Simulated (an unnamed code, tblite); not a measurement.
Removing and adding an electron: C₉H₂₄Si₉, a nanocrystal cut from wurtzite SiC (hydrogen-capped). Charge 0, multiplicity 1. Geometry: PBE-D4/def2-SVP. The unnamed code, gas phase; energy differences of separate SCF runs; the oxidised species was run as a doublet alone; the reduced species was run as a doublet alone.

```xyz
42

Si   -0.7748    2.4441   -2.7076
C     0.8173    3.0860   -1.8813
C    -1.2994    0.8472   -1.8233
Si    0.0633   -0.4696   -1.9731
Si    1.3549    1.9466   -0.4651
C     1.6491    0.1920   -1.1286
C    -0.4647   -2.0740   -1.1012
Si    0.8929   -3.3919   -1.2662
Si    2.1923   -0.9841    0.2596
C     2.4752   -2.7213   -0.4440
Si   -1.6424    1.1919    0.0142
C    -0.0306    1.8288    0.8281
C    -2.1819   -0.4014    0.8992
Si   -0.8127   -1.7092    0.7315
Si    0.4688    0.6951    2.2671
C     0.7861   -1.0280    1.5349
Si   -2.5381   -0.0513    2.7316
C    -0.9396    0.6062    3.5327
H    -0.5359    2.1630   -4.1698
H    -1.8752    3.4700   -2.6031
H     1.6371    3.1515   -2.6280
H     0.6572    4.1114   -1.4853
H    -2.2293    0.4533   -2.2922
H     0.3441   -0.7492   -3.4299
H     2.6159    2.4738    0.1766
H     2.4640    0.2380   -1.8852
H    -1.4010   -2.4461   -1.5748
H     1.1399   -3.6903   -2.7236
H     0.4490   -4.6684   -0.5969
H     3.4579   -0.4715    0.9042
H     3.3051   -2.6860   -1.1816
H     2.7985   -3.3988    0.3748
H    -2.7230    2.2383    0.1439
H    -0.2148    2.8481    1.2351
H    -3.1048   -0.7864    0.4099
H    -1.2309   -2.9785    1.4338
H     1.7251    1.2164    2.9229
H     1.0875   -1.7082    2.3626
H    -3.6466    0.9641    2.8513
H    -2.9895   -1.3179    3.4144
H    -1.1121    1.6177    3.9584
H    -0.6338   -0.0513    4.3743
```

The xTB rows come from tblite. Correlated methods freeze 54 core orbitals. Single mean-field runs in def2-TZVP are fitted with def2-universal-jkfit.

```json
{"level": "GFN1-xTB", "−HOMO (eV)": "10.54", "vertical IE (eV)": "12.17", "−LUMO (eV)": "5.17", "vertical EA (eV)": "3.56", "HOMO–LUMO gap (eV)": "5.37", "IE − EA (eV)": "8.61", "remarks": "–"}
{"level": "PBE-D4/def2-TZVP", "−HOMO (eV)": "6.24", "vertical IE (eV)": "–", "−LUMO (eV)": "0.92", "vertical EA (eV)": "-0.52", "HOMO–LUMO gap (eV)": "5.32", "IE − EA (eV)": "–", "remarks": "HOMO above zero (-1 doublet)"}
{"level": "PBE0-D4/def2-TZVP", "−HOMO (eV)": "7.36", "vertical IE (eV)": "8.63", "−LUMO (eV)": "0.12", "vertical EA (eV)": "-0.83", "HOMO–LUMO gap (eV)": "7.23", "IE − EA (eV)": "9.47", "remarks": "HOMO above zero (-1 doublet)"}
```

Question: Estimate the rows for GFN2-xTB, B2PLYP/def2-TZVP.

Answer: 
```tsv
level	−HOMO (eV)	vertical IE (eV)	−LUMO (eV)	vertical EA (eV)	HOMO–LUMO gap (eV)	IE − EA (eV)
GFN2-xTB	9.71	11.44	5.02	3.33	4.69	8.11
B2PLYP/def2-TZVP	–	8.61	–	-1.03	–	9.63
```

Relaxing the oxidised species (PBE-D4/def2-SVP) changes its energy by -0.17 eV at PBE0-D4/def2-TZVP, so the adiabatic ionisation energy to this nearest minimum is 8.47 eV.  Run but left out: PBE-D4/def2-TZVP (charge +1 doublet: an occupied level 0.06 eV above an empty one).   A HOMO above zero means that the electron is unbound at that level or that self-interaction error raises the level; the energy of removing that electron tells which. Raw xTB energy differences between charge states are shifted by several eV; the methods need an empirical correction for them. Sets without diffuse functions give affinities that are too small. A negative affinity means that the extra electron isn't bound; its size then hangs on the basis.

Timing (inputs of 42 atoms; wall time, on AMD EPYC 7R13), for example: PBE-D4/def2-TZVP single point in the unnamed code (2 runs), 16 to 18 s each on one NVIDIA H100 GPU, with 2 threads; PBE0-D4/def2-TZVP single point in the unnamed code (4 runs), 14 to 57 s each on one NVIDIA H100 GPU, with 2 threads. The times give a sense of scale, and aren't a controlled comparison. The hosts and some GPUs were shared, so the times are rough. The unnamed code was a development build.
